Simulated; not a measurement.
The gradient vanishes at this geometry of TaH4.

```xyz
5

Ta     0.0005     0.0008     0.0000
H     -0.5369    -0.8536     1.4621
H     -0.4708    -0.8918    -1.4621
H      1.7715     0.1402    -0.0382
H     -0.7643     1.6043     0.0382
```
Charge 0, spin multiplicity 2.

Task: A frequency calculation with PBE-D3(BJ)/def2-TZVP with def2 ECPs, unrestricted as run follows. What does it show?

Result: Minimum. Harmonic wavenumbers (cm⁻¹): 492, 523, 530, 530, 715, 1809, 1809, 1818, 1859. The finite-difference Hessian keeps the D3 coordination weights fixed. At this point <S²> = 0.76. Spin–orbit coupling is left out, which matters for heavy atoms. The multiplicity was held at 2; other spin states were not compared, and one may lie lower.
